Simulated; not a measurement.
Start from `C[SiH](F)C=N` and change one atom or group to get `B[SiH2][SiH](C)F`.

PBE0-D4/def2-TZVP geometries, multiplicity 1. Each molecule was computed in one conformer, which needn't be the lowest.

```tsv
property	`C[SiH](F)C=N`
HOMO–LUMO gap (PBE0/def2-TZVPP) / eV	6.22
LUMO energy (ωB97M-V/def2-TZVPP) / eV	1.15
LUMO energy (B3LYP/def2-TZVPP) / eV	-1.29
LUMO energy (PBE/def2-TZVPP) / eV	-2.13
LUMO energy (PBE0/def2-TZVPP) / eV	-1.05
size of the dipole moment (PBE/def2-TZVPP) / D	2.58
```

(1) What does the change do to each property? (An estimate is asked.)

Results:

(1) Computed: 
```tsv
property	`B[SiH2][SiH](C)F`	shift
HOMO–LUMO gap (PBE0/def2-TZVPP) / eV	5.31	-0.91
LUMO energy (ωB97M-V/def2-TZVPP) / eV	-0.53	-1.68
LUMO energy (B3LYP/def2-TZVPP) / eV	-2.62	-1.33
LUMO energy (PBE/def2-TZVPP) / eV	-3.37	-1.24
LUMO energy (PBE0/def2-TZVPP) / eV	-2.44	-1.39
size of the dipole moment (PBE/def2-TZVPP) / D	1.63	-0.95
```

With PBE0 the HOMO falls by 0.48 eV and the LUMO falls by 1.39 eV, so the gap narrows by about 0.91 eV. PBE moves the HOMO by -0.84 eV and ωB97M-V by -0.16 eV. Dipoles are sizes alone; their direction can turn.

B3LYP here is the variant with VWN-RPA as its local correlation; programs differ in this.

Positive LUMOs are unbound, so they and the gaps depend on the basis.

Wall-clock times of runs on species here (11 to 13 atoms): PBE0-D4/def2-TZVPP single point (2 runs), 2.5 to 3.1 s each; B97M-V/def2-TZVPP single point, 8 s; PBE0-D4/def2-TZVP relaxation (2 runs), 27 s to 1.9 min each; PBE0-D4/def2-TZVP vibrational analysis, 2.6 min. They ran on 4 threads of AMD EPYC 7B13 or Arm Neoverse V1. The hosts were shared, so the times are rough. The program was a development build.
